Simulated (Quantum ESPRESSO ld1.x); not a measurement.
The table gives one normalised radial function P(r) = r R(r) (large component) of Md62+ in [Kr] 4d3 (r in bohr). Calculated with ld1.x of Quantum ESPRESSO 7.5: Dirac Kohn-Sham, relativistic LDA (MacDonald-Vosko exchange, VWN5 correlation), spin-unpolarised, spherical densities, point nucleus; open shells fill j = l - 1/2 first.

r            P
0.0007237   0.2414
0.0009274   0.2776
0.001198    0.3178
0.001535    0.3584
0.001967    0.3982
0.002541    0.4347
0.003256    0.4601
0.004173    0.4681
0.00539     0.4475
0.006908    0.3876
0.008852    0.2768
0.01143     0.1014
0.01465    -0.1226
0.01878    -0.3728
0.02426    -0.5956
0.03108    -0.6828
0.03983    -0.5419
0.05145    -0.1104
0.06593     0.4750
0.08449     0.9075
0.1091      0.7649
0.1399     -0.0725
0.1792     -1.0491
0.2315     -1.1250
0.2967      0.1152
0.3802      1.5791
0.4911      1.8278
0.6293      0.9897
0.8064      0.2652
1.042       0.0292
1.335       0.0013

Which n and l does it have? It may be an empty orbital.

Answer. n = 5, l = 0: the number of nodes gives n - l - 1 = 4, the rise at small r points to l (this Dirac orbital starts as r^gamma with gamma = sqrt((l + 1)^2 - (Z/c)^2) = 0.68; the j = 1/2 orbital of l + 1 starts with the same power, but with a smaller coefficient, and then steepens), and the extent must fit the shell. The curve is that of 5s1/2. 5s1/2 (empty): eigenvalue -2944.1 eV, 4 radial nodes at r = 0.0129, 0.0540, 0.137, 0.291 bohr, <r> = 0.433 bohr, 90 % of the charge inside 0.603 bohr.

The run behind this needed 0.69 s of wall time on one thread of Intel Xeon at 2.6 GHz. The host was shared, so the time is rough.
